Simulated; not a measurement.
**A geometry optimisation of CH4Ge2Si with PBE0-D3(BJ)/def2-SVP**

The starting geometry of this gas-phase singlet was optimised with GFN2-xTB.

```yaml
atoms:
  - { symbol: C, position_ang: [1.2269, 0.6601, 0.6949] }
  - { symbol: Ge, position_ang: [0.6037, -0.2734, 2.2134] }
  - { symbol: Ge, position_ang: [-1.0176, 0.0518, 0.2208] }
  - { symbol: Si, position_ang: [1.0156, 0.0697, -1.0572] }
  - { symbol: H, position_ang: [-0.4328, -1.5144, 0.7064] }
  - { symbol: H, position_ang: [1.7446, -1.1718, -1.3298] }
  - { symbol: H, position_ang: [1.4354, 1.7236, 0.7991] }
  - { symbol: H, position_ang: [1.3899, 1.0787, -2.0560] }
```

**Question.** Where would you expect an optimisation with PBE0-D3(BJ)/def2-SVP to take it?

**Answer.** A new bond forms, giving a structure with H5 bridging Ge3 and Ge2, given below by its coordinates. Contacts that close: Ge2–H5 (2.21 → 1.84 Å).

The energy falls by 0.23 eV over 8 steps:

```
step  E − E(last) (eV)
   1             0.229
   2             0.051
   3             0.016
   4             0.006
   5             0.000
   6             0.000
   7             0.000
   8             0.000
```

Final geometry (Å):

```xyz
8

C     1.1907    0.6669    0.6792
Ge    0.5697   -0.3916    2.1382
Ge   -1.0318    0.0686    0.1508
Si    1.0977    0.0838   -1.0456
H    -0.3131   -1.3659    0.8493
H     1.7020   -1.2398   -1.3551
H     1.3901    1.7249    0.9013
H     1.3606    1.0774   -2.1266
```

No frequencies were run, so the end isn't proven a minimum. Run with an electronic-structure code, 34 s on 2 threads of Intel(R) Xeon(R) Platinum 8259CL CPU @ 2.50GHz (Skylake/Cascade Lake) (shared host).
